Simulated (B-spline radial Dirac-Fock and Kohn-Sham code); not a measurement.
Level of theory: Dirac-Fock (average of configuration) total-energy differences with a finite nucleus, the Breit interaction including its frequency dependence, and self-energy and vacuum-polarisation corrections; a radial finite-basis atomic code. Free atoms and ions in their tabulated ground configurations, energies from the vacuum level.

Question: Order these levels by binding energy, lowest first.
A. Es⁷⁺ 5p3/2
B. Tl 4d3/2
C. Pa⁴⁺ 5p1/2
D. Tc⁷⁺ 3d5/2
E. Br⁴⁺ 3p1/2
F. K⁺ 2p3/2

Answer: E (258.2 eV), C (293.6 eV), F (307.5 eV), D (377.4 eV), A (387.5 eV), B (416.7 eV).

Values without a named source are computed, but for edge energies of neutral atoms, which are taken from tables.
